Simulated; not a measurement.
Mulliken charges of C3H5FSe, SMILES `CC(F)C=[Se]` from r2SCAN/def2-TZVPP (PBE0-D4/def2-TZVP geometry).

| atom | x (Å) | y (Å) | z (Å) | charge (e) |
| --- | --- | --- | --- | --- |
| C1 | -1.087 | 0.267 | -0.385 | -0.140 |
| C2 | 0.358 | -0.197 | -0.432 | 0.293 |
| F3 | 1.076 | 0.648 | -1.239 | -0.220 |
| C4 | 0.941 | -0.298 | 0.933 | -0.171 |
| Se5 | 2.283 | 0.613 | 1.578 | -0.061 |
| H6 | -1.494 | 0.292 | -1.396 | 0.064 |
| H7 | -1.691 | -0.412 | 0.219 | 0.046 |
| H8 | -1.140 | 1.267 | 0.048 | 0.068 |
| H9 | 0.408 | -1.200 | -0.884 | 0.027 |
| H10 | 0.429 | -1.028 | 1.561 | 0.096 |

**Question.** By hand: the dipole of these point charges (1 e Å = 4.8032 D).

**Answer.** Σ q r = (-0.479, -0.269, -0.006) e Å, of length 0.549 e Å = 2.64 D.

**Question.** How does the dipole of the full density compare? (Estimate.)

**Answer.** The program gave: (-0.559, -0.354, -0.047) e Å, 3.19 D; the point charges give 0.83 times that, at 5° from its direction.

Point charges leave out the atoms' own dipoles, such as those of lone pairs, and Mulliken's split depends on the basis, so the two needn't agree.

Wall-clock times of runs on this molecule (10 atoms): PBE0-D4/def2-TZVPP single point, 2.6 s; PBE0-D4/def2-TZVP relaxation, 18 s. They ran on 4 threads of Arm Neoverse V2. The hosts were shared, and the program was a development build.
